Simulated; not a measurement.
Li III, configuration 2p1 (not the ground configuration). All-electron calculation, scalar-relativistic Kohn-Sham, PBEsol, spin-polarised, spherical densities, point nucleus; open shells are filled with parallel spins first. Program: a radial shooting solver on a logarithmic mesh with Libxc functionals.

Normalised radial functions P(r) = r R(r), r in bohr:

r,2p up
0.01848,0.0010
0.02221,0.0015
0.0267,0.0021
0.03209,0.0030
0.03889,0.0044
0.04674,0.0063
0.05618,0.0089
0.06808,0.0129
0.08183,0.0182
0.09836,0.0257
0.1182,0.0361
0.1433,0.0510
0.1722,0.0706
0.207,0.0969
0.2488,0.1318
0.3015,0.1793
0.3624,0.2372
0.4356,0.3081
0.5236,0.3911
0.6344,0.4875
0.7625,0.5831
0.9166,0.6713
1.111,0.7399
1.335,0.7663
1.605,0.7404
1.929,0.6578
2.337,0.5225
2.809,0.3721
3.377,0.2319
4.059,0.1232
4.918,0.0516
5.911,0.0176

2p up: eigenvalue -25.131 eV, 0 radial nodes, <r> = 1.68 bohr, 90 % of the charge inside 2.68 bohr.

Timing: the run behind this took 0.03 s of wall time on one thread (processor not recorded).
